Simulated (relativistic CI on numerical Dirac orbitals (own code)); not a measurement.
## Electric-dipole transitions in Mc LXXXIII

Calculated at this level of theory: Dirac-Coulomb-Breit CI, separate exchange-only KLI orbitals for each configuration, model QED, unscaled Slater integrals (own radial code, finite nucleus).

CI space (outside the closed core [Ar] 3d10): 4s2.4p3, 4s2.4p2.4d, 4s.4p4, 4s2.4p.4d2, 4s2.4p2.4f, 4p5, 4s.4p3.4d, 4s2.4p.4f2, 4s.4p3.4f, 4s2.4p.4d.4f, 4p3.4d2, 4s.4p2.4d2, 4p3.4f2, 4p4.4d, 4s.4p2.4d.4f, 4p4.4f. Levels of other configurations are missing.

```tsv
λ vac (Å)	Lower	Upper	A (s⁻¹)	E lower (10³ cm⁻¹)	E upper (10³ cm⁻¹)
8.4307	4s2.4p2.4d 2D_5/2 [3]	4s2.4p.4d2 2F°_7/2 [63]	3.98e+13	4193.1	16054.5
8.4606	4s2.4p2.4d 2D_3/2 [2]	4s2.4p.4d2 2D°_3/2 [36]	1.19e+14	2510.1	14329.6
8.4822	4s2.4p2.4f 2F°_5/2 [4]	4s2.4p.4d.4f 2D_3/2 [109]	8.13e+13	6849.8	18639.2
8.4841	4s2.4p2.4d 2D_5/2 [3]	4s2.4p.4d2 2P°_3/2 [62]	7.07e+13	4193.1	15979.8
8.4872	4s2.4p2.4f 2F°_5/2 [4]	4s2.4p.4d.4f 2F_5/2 [108]	7.48e+13	6849.8	18632.3
8.4874	4s2.4p2.4f 2F°_7/2 [5]	4s2.4p.4d.4f 2D_5/2 [119]	7.63e+13	7392.4	19174.6
8.4974	4s2.4p2.4d 2D_5/2 [3]	4s2.4p.4d2 4D°_5/2 [61]	5.68e+13	4193.1	15961.4
8.5029	4s2.4p3 2P°_3/2 [1]	4s2.4p2.4d 2P_1/2 [18]	7.53e+13	0.0	11760.7
8.5100	4s2.4p3 2P°_3/2 [1]	4s2.4p2.4d 2D_3/2 [17]	9.63e+13	0.0	11750.9
8.5223	4s2.4p2.4f 2F°_7/2 [5]	4s2.4p.4d.4f 2G_9/2 [117]	7.74e+13	7392.4	19126.3
8.5398	4s2.4p3 2P°_3/2 [1]	4s2.4p2.4d 2D_5/2 [16]	6.39e+13	0.0	11709.9
8.5464	4s2.4p2.4f 2F°_7/2 [5]	4s2.4p.4d.4f 2F_7/2 [116]	8.12e+13	7392.4	19093.2
8.5643	4s2.4p2.4f 2F°_5/2 [4]	4s2.4p.4d.4f 2G_7/2 [107]	8.21e+13	6849.8	18526.2
8.6264	4s2.4p2.4d 2D_5/2 [3]	4s2.4p2.4f 2F°_7/2 [54]	3.95e+13	4193.1	15785.4
8.7347	4s2.4p2.4d 2D_3/2 [2]	4s2.4p.4d2 4G°_5/2 [34]	2.64e+13	2510.1	13958.7
9.1347	4s2.4p2.4d 2D_3/2 [2]	4s.4p3.4d 2F°_5/2 [32]	3.78e+13	2510.1	13457.4
9.1408	4s2.4p3 2P°_3/2 [1]	4s.4p4 2P_3/2 [11]	3.53e+13	0.0	10939.9
9.1760	4s2.4p2.4f 2F°_7/2 [5]	4s.4p3.4f 2G_9/2 [102]	2.58e+13	7392.4	18290.4
9.2354	4s2.4p2.4d 2D_5/2 [3]	4s.4p3.4d 4D°_7/2 [41]	2.33e+13	4193.1	15021.0
23.372	4s2.4p3 2D°_5/2 [7]	4s2.4p2.4d 2F_7/2 [28]	4.53e+12	8979.3	13257.9
```

Terms are leading LS components. Brackets give the number of a level in order of energy, since labels repeat. The list gives strong lines, with weight on those to low levels, without lines whose two gauges differ by over a factor of 2.5, among the lowest 200 of 1625 levels, so that lines to higher ones, which can be the strongest, are missing. Levels whose partners in the same complex of configurations lie outside the list can be far off, and so can their lines. Rates are taken at the computed energies, electric ones in the length gauge.

At this charge energies of transitions that change n are usually good to better than 1 %, and those within a shell (Δn = 0) to a few per cent.

LS names give the leading component of a level, which can be under half, so a name can repeat, a term be missing and a line seem to break the LS rules.

Run time: the calculation behind this took 1.4 s (wall time) on one thread (processor not recorded).
